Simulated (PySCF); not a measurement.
Ranking problems on computed properties.

Each SMILES stands for a single optimised conformer of the isolated species, non-relativistic unless stated; the electronic structure was computed with PySCF and density fitting.

The conformers computed, where there is a choice (atom-mapped SMILES and torsion angles):
- `[CH:1]#[C:2][Si@:3]([F:4])([C:5]#[C:6][CH3:7])[NH:8][SiH3:9]`: C2–Si3–N8–Si9 55°
- `[CH3:1][C:2]#[C:3][Si@@H:4]([F:5])[C@@H:6]([CH3:7])[C:8]([CH3:9])=[S:10]`: C3–Si4–C6–C7 59°, Si4–C6–C8–C9 89°
- `[CH3:1][N:2]([SiH3:3])[SiH2:4]/[N:5]=[CH:6]\[C:7]([NH2:8])=[O:9]`: C1–N2–Si4–N5 -173°, N2–Si4–N5–C6 178°, N5–C6–C7–N8 180°, H–N8–C7–C6 180°, H–N8–C7–C6 0°
- `[CH2:1]=[C:2]([O:3][SiH3:4])[O:5][C@H:6]([F:7])[CH2:8][F:9]`: C1–C2–O3–Si4 10°, C1–C2–O5–C6 13°, C2–O5–C6–F7 -75°, O5–C6–C8–F9 -90°
- `[CH:1]#[C:2][C:3]1([CH2:4][C:5]=[C:6]=[CH2:7])[CH2:8][CH2:9]1`: C2–C3–C4–C5 66°
- `[CH2:1]=[N:2][SiH2:3][Si@@H:4]([Cl:5])[N:6]([SiH3:7])[SiH3:8]`: C1–N2–Si3–Si4 112°, N2–Si3–Si4–Cl5 115°, Si3–Si4–N6–Si7 68°
- `[CH2:1]=[C:2]([CH2:3][O:4][CH:5]([F:6])[F:7])[O:8][SiH3:9]`: C1–C2–C3–O4 -132°, C2–C3–O4–C5 68°, C3–O4–C5–F6 73°, C1–C2–O8–Si9 169°
- `[CH2:1][CH2:2][C@H:3]([C:4]#[N:5])[C:6]([NH2:7])=[O:8]`: C1–C2–C3–C4 -63°, C2–C3–C6–N7 88°, H–N7–C6–C3 11°, H–N7–C6–C3 179°
- `[CH2:1]=[CH:2]/[C:3]([SiH2:4][F:5])=[C:6](/[SiH3:7])[C:8]#[N:9]`: C1–C2–C3–Si4 -18°, C2–C3–Si4–F5 -156°
- `[N:1]#[C:2][CH2:3][C@@H:4]1[CH:5]=[C:6]1[SiH2:7][CH2:8][Cl:9]`: C2–C3–C4–C5 146°, C5–C6–Si7–C8 -123°, C6–Si7–C8–Cl9 59°

The conformers of `C#C[C@@]1(F)[SiH2]CC=C1[SiH2]C` aren't listed.

Question: Rank by dipole moment, lowest first (PBE0/pcSseg-1 at GFN2-xTB geometries).
A. `C(#C[Si@@](F)(C#C)N[SiH3])C`
B. `CC#C[Si@@H](F)[C@@H](C)C(C)=S`
C. `CN([SiH3])[SiH2]/N=C\C(N)=O`
D. `C=C(O[SiH3])O[C@H](F)CF`

Answer: D (1.37 D), A (2.29 D), B (4.56 D), C (5.10 D).

Question: Rank by smallest rotational constant, highest first (GFN2-xTB).
A. `[CH2]C[C@H](C#N)C(N)=O` [radical]
B. `C#CC1(C[C]=C=C)CC1` [radical]
C. `C=C(COC(F)F)O[SiH3]`
D. `C=C(O[SiH3])O[C@H](F)CF`
E. `C#C[Si@](F)(C#CC)N[SiH3]`
F. `C=N[SiH2][Si@@H](Cl)N([SiH3])[SiH3]`

Answer: A (1.230 GHz), B (0.858 GHz), C (0.760 GHz), E (0.608 GHz), D (0.529 GHz), F (0.428 GHz).

Give the two extremes of that set in cm⁻¹.

`C=N[SiH2][Si@@H](Cl)N([SiH3])[SiH3]`: 0.0143 cm⁻¹; `[CH2]C[C@H](C#N)C(N)=O` [doublet state]: 0.0410 cm⁻¹.

Question: Rank by HOMO–LUMO gap, lowest first (PBE0/pcSseg-1 at GFN2-xTB geometries).
A. `C=C(O[SiH3])COC(F)F`
B. `CN([SiH3])[SiH2]/N=C\C(N)=O`
C. `CC#C[Si@@H](F)[C@@H](C)C(C)=S`
D. `C=C/C([SiH2]F)=C(/[SiH3])C#N`
E. `C=N[SiH2][Si@@H](Cl)N([SiH3])[SiH3]`

Answer: B (4.20 eV), C (4.33 eV), D (4.97 eV), E (6.02 eV), A (7.21 eV).

Give the two extremes of that set in kcal/mol.

`CN([SiH3])[SiH2]/N=C\C(N)=O`: 97 kcal/mol; `C=C(COC(F)F)O[SiH3]`: 166 kcal/mol.

Question: Rank by HOMO energy, lowest first (PBE0/pcSseg-1 at GFN2-xTB geometries).
A. `C=N[SiH2][Si@@H](Cl)N([SiH3])[SiH3]`
B. `C#C[Si@](F)(C#CC)N[SiH3]`
C. `C#C[C@@]1(F)[SiH2]CC=C1[SiH2]C`
D. `CN([SiH3])[SiH2]/N=C\C(N)=O`
E. `N#CC[C@@H]1C=C1[SiH2]CCl`

Answer: E (-7.87 eV), B (-7.54 eV), C (-7.36 eV), A (-7.12 eV), D (-6.22 eV).

By how much do the two ends of that ranking differ?

By 1.65 eV, between `CN([SiH3])[SiH2]/N=C\C(N)=O` and `N#CC[C@@H]1C=C1[SiH2]CCl`.

Timing: 11 timed runs behind this (inputs of 15 to 21 atoms) needed 48 s to 2.2 min of wall time each (median 76 s), on one thread of various Arm Neoverse processors. The hosts were shared with other jobs, which can slow a run.
